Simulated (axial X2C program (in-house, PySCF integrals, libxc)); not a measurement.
**A run on BhSi without results**

A two-component calculation with an in-house all-electron X2C program for linear molecules (integrals from PySCF).

Input and command:
```json
{"zs": [107, 14], "q": 0, "bas": ["dyall-acv3z", "dyall-av3z"], "r0": 2.57, "eom": "ea", "thr": -2.0, "nmax": 92, "grid": [1, 0.96, 1.045, 0.92, 1.09, 1.15]}
```
```bash
python soeom.py task.json out
```

Keys: zs atomic numbers; q charge; bas basis sets; r0 starting distance in Å; eom kind of EOM run; thr threshold in hartree for freezing inner shells (an s shell follows its p shell); nmax most natural virtual spinors; grid distances as factors.

Outcome:

The program refused: none of the low determinants of the reference species is a closed shell, which the EOM method needs.
